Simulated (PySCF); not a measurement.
CH6HfO4

CH6HfO4 is a small molecule, neutral, singlet. The structure, one conformer, was relaxed in the gas phase by PBE0-D3(BJ)/def2-SVP. No frequency run checks that it is a minimum.

SMILES: C[O][Hf]([OH])([OH])[OH]

```csv
atom,x (Å),y (Å),z (Å)
O1,-1.471,-1.387,-1.351
Hf2,-0.807,-0.478,0.221
O3,-0.431,-1.765,1.612
O4,-2.111,0.802,0.851
O5,0.816,0.468,-0.230
C6,1.976,1.140,-0.548
H7,-1.859,-1.810,-2.112
H8,-0.251,-2.407,2.293
H9,-2.767,1.397,1.202
H10,2.799,0.439,-0.778
H11,1.835,1.790,-1.431
H12,2.311,1.783,0.288
```

Shieldings: GIAO PBE0/pcSseg-1, def2-SVP on Hf; none for Hf. Shifts are against computed references at the same level: C TMS (σ 184.4 ppm), H TMS (σ 31.27 ppm). Core levels by delta-SCF with SCAN, pcX-2 on the ionised atom and pcseg-1 elsewhere (x2c-SVPall past Kr), spin-free X2C; from the vacuum level, for chosen atoms.

(1) Give the NMR and core-level values of the distinct atoms.

(2) By CAM-B3LYP/def2-SVPD (TDDFT singlets, Tamm-Dancoff triplets, ionisation by delta-SCF), where does absorption start, and what does vertical ionisation take?

Answers

(1) 
```tsv
atoms	bonded to	σ (ppm)	δ (ppm)	core level (eV)
O1 O3 O4	1 Hf + 1 H	195.3	-	1s 537.33
O5	1 C + 1 Hf	191.3	-	1s 537.13
C6	1 O + 3 H	124.8	59.6	1s 292.11
H7 H8 H9	1 O	29.33	1.93	-
H10 H11 H12	1 C	27.30	3.97	-
```

Values are those of this one static structure, with the three H of a rotating XH3 group averaged; atoms that internal rotation interchanges would show their mean in an NMR spectrum.

(2) The first singlet with intensity lies at 7.69 eV (f 0.012); what lies below it is dark. The lowest singlet lies at 6.98 eV (f 0.000), the strongest of the first 6 at 7.79 eV (f 0.086), the lowest triplet at 6.85 eV; vertical ionisation takes 10.14 eV.

Shieldings and excitations lack spin-orbit coupling, which matters at and next to atoms heavier than Zn. Atoms past Kr carry effective core potentials, except in core-level runs.

The 3 runs behind this took 2.9 min in all, one thread each of Intel Xeon Platinum 8375C on a shared host, launched as `OMP_NUM_THREADS=1 python cluster_run.py task.json out`.
